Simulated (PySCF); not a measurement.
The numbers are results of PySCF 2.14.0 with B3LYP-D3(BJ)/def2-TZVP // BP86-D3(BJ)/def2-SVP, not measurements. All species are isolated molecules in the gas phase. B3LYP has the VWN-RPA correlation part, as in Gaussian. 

Reference species: [Mo(F)5(CH3)] (neutral, multiplicity 1).

| Quantity | Result |
|---|---|
| LUMO | -5.32 eV |
| charge on the central atom (Mulliken) | 1.76 e |
| coordination number | 6 |
| mean distance from the central atom to its bonded neighbours | 1.905 Å |

After one change: the LUMO decreases by 0.92 eV; the charge on the central atom (Mulliken) goes up by 0.34 e; the coordination number stays essentially unchanged; the mean distance from the central atom to its bonded neighbours falls by 0.062 Å.

### Question
Which change was made? The new species is one of these.
(A) [Mo(F)4(CH3)2]
(B) [Mo(CH3)6]
(C) [Mo(F)6]
(D) [Mo(F)(CH3)5]

### Answer
C, [Mo(F)6]
